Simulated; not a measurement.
Values are calculated unless marked as measured or tabulated.
Coulomb parameter of the 5f shell of the americium ion Am+ in the model configuration [Rn] 5f7 7s1, as a second difference U = [E(n + 0.25) + E(n - 0.25) - 2 E(n)] / (0.25)^2 with all orbitals relaxed. "Bare": the charge of the atom changes with n. "Screened": the 7s shell takes up the change at fixed total charge, which measures U(5f,5f) + U(7s,7s) - 2 U(5f,7s). Code: a radial shooting solver on a logarithmic mesh with Libxc functionals. Model: scalar-relativistic Kohn-Sham, r2SCAN, spin-unpolarised, spherical densities, finite nucleus; meta-GGA in the generalised Kohn-Sham scheme; Fermi nuclear charge, rms radius 5.9048 fm.

case                 configuration  E - E(n) (eV)
start                 [Rn] 5f7 7s1          0.000
bare +0.25         [Rn] 5f7.25 7s1         -1.828
bare -0.25         [Rn] 5f6.75 7s1          2.535
screened +0.25  [Rn] 5f7.25 7s0.75          0.115
screened -0.25  [Rn] 5f6.75 7s1.25          0.064

U(bare) = 11.307 eV, U(screened by 7s) = 2.868 eV, against the Slater integral F0(5f,5f) = 18.739 eV with frozen orbitals.

Timing: 5 timed runs behind this took 0.17 to 0.19 s of wall time each (median 0.18 s), on one thread (processor not recorded).
